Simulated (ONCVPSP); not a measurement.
Logarithmic derivatives: gallium (Ga), ONCV

- Element: gallium (Ga)
- Generator: ONCVPSP 4.0.1
- Type: optimised norm-conserving Vanderbilt (ONCV)
- Functional: PBE
- Relativity: scalar-relativistic
- Frozen core: [Ar]
- Valence charge: 13
- Reference configuration: 3d10 4s2 (charge +1)
- Partial waves: 4s: rc 1.75 bohr, ncon 5, nbas 8, qcut 3.5 1/bohr, 1 projector; p scattering state at 0.04 Ha: rc 1.85 bohr, ncon 4, nbas 7, qcut 3.5 1/bohr, 1 projector; 3d: rc 1.20 bohr, ncon 4, nbas 9, qcut 12.2 1/bohr, 2 projectors, debl 1.4 Ha
- Local potential: polynomial inside 1.00 bohr (lpopt 4, dvloc0 1 Ha)
- Core correction: none

In the p channel the program set the typed energies aside and used 0.050 Ha.

The phase is arctan(r·R′/R) of the radial function R(r), unwrapped; energies in Ha, scanned from -3 to 5 Ha. A pole is an energy at which the radial function vanishes at the test radius. The pseudo phase is shifted by a multiple of π to meet the all-electron one at the reference energy, and phase errors are pseudo minus all-electron; the curves can meet again beyond the range given. Levels narrower than the energy grid can be missing from the lists of poles. Where the grid stepped over a known ghost or core level, its pole and its step of π were put in at the level’s energy.

```tsv
channel	radius (bohr)	reference energy (Ha)	poles, all-electron	poles, pseudo	unbroken range about the reference energy with phases within 0.05 rad	phase error 1 Ha above the reference energy (rad)
s	1.78	-0.60	2.00	-0.75, 2.09	-0.7 to 4.3	+0.012
p	1.88	0.05	2.31	1.58, 4.02	below 1.3	-0.030
d	1.22	-1.01	-0.20	-0.20	the whole range	+0.000
```

Note: ghosts flagged at negative energy: s at -20.4 eV; no localised positive-energy state flagged. A true bound ghost makes a file unfit for plane-wave use.

Phases in the s channel:

```csv
E (Ha),all-electron,pseudo
-2.98,1.167,4.293
-2.54,1.089,4.210
-2.10,0.962,4.076
-1.66,0.728,3.830
-1.22,0.257,3.346
-0.78,-0.460,2.617
-0.34,-0.967,-0.960
0.10,-1.220,-1.208
0.54,-1.358,-1.346
0.98,-1.445,-1.434
1.42,-1.508,-1.497
1.86,-1.557,-1.547
2.30,-1.599,-1.591
2.74,-1.641,-1.634
3.18,-1.683,-1.681
3.62,-1.734,-1.739
4.06,-1.799,-1.822
4.50,-1.898,-1.970
4.94,-2.075,-2.334
```

Timing: the ONCVPSP run behind this needed 3.2 s on one thread (processor not recorded).
